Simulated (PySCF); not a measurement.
## Telling isomers of C4H12O2Si2 apart by NMR

- σ from GIAO-PBE0/pcSseg-1
- PBE0-D3(BJ)/def2-SVP geometry
- code: PySCF 2.14.0 with density-fitted response routines
- relativity neglected, no solvent, a single conformation, fast rotation and ring inversion assumed for equivalent nuclei

Referencing at the same level of theory: TMS for 1H (σref 31.27), 13C (σref 184.41). Where no couplings were computed, multiplicities follow the n + 1 count of equivalent neighbours, and m marks all less simple cases (inequivalent or close neighbours, rings, F or P nearby). Shifts are as computed. Against solution values, carbons near 30 ppm lie about +2 ppm off and those near 130 ppm about +5 ppm. Of 1309 compounds with measured shifts, 239 miss one by over three times the rms of a fit or turn the order of signals round; such compounds aren't used in these exercises.

(1) Tabulate the signals of `[SiH3]O[C@@H]1C[SiH2]CCO1`, `[SiH3]C[SiH]1OCCCO1` and their relative energies.

(2) What is the quickest way to tell [SiH3]O[C@@H]1C[SiH2]CCO1 from [SiH3]C[SiH]1OCCCO1?

Results:

(1) 
```json
{"SMILES": "[SiH3]O[C@@H]1C[SiH2]CCO1", "carbon types": "1×CH 3×CH2", "δC": "97.9, 57.4, 16.7, 9.0", "δH": "5.25 (m, 1H), 4.81 (s, 3H), 4.37 (m, 1H), 4.02 (m, 1H), 3.99 (m, 1H), 3.78 (m, 1H), 1.08 (m, 1H), 1.01 (m, 1H), 0.94 (m, 1H), 0.52 (m, 1H)", "E rel. (kcal/mol)": "32.8"}
{"SMILES": "[SiH3]C[SiH]1OCCCO1", "carbon types": "4×CH2", "δC": "67.3, 34.4, -2.2", "δH": "5.11 (m, 1H), 4.24 (m, 2H), 4.18 (m, 2H), 4.03 (t, 3H), 2.11 (m, 1H), 1.15 (m, 1H), -0.11 (m, 2H)", "E rel. (kcal/mol)": "0.0"}
```

Energies are electronic energies at PBE0/pcSseg-1 on these geometries, without zero-point or thermal terms, each for the one conformer computed, which needn't be the lowest.

(2) Count the carbon signals: 4 against 3. The first has an sp3 carbon bearing two oxygens (CH) at 97.9 ppm, the second an sp3 CH2 in a ring at 34.4 ppm. Their most deshielded carbons lie at 97.9 and 67.3 ppm.

Cost: of two timed runs behind this (PBE0/pcSseg-1 NMR shielding; inputs of 20 atoms), the shorter needed 84 s of wall time and the longer 89 s, on one thread of Arm Neoverse N1. The hosts were shared with other jobs.
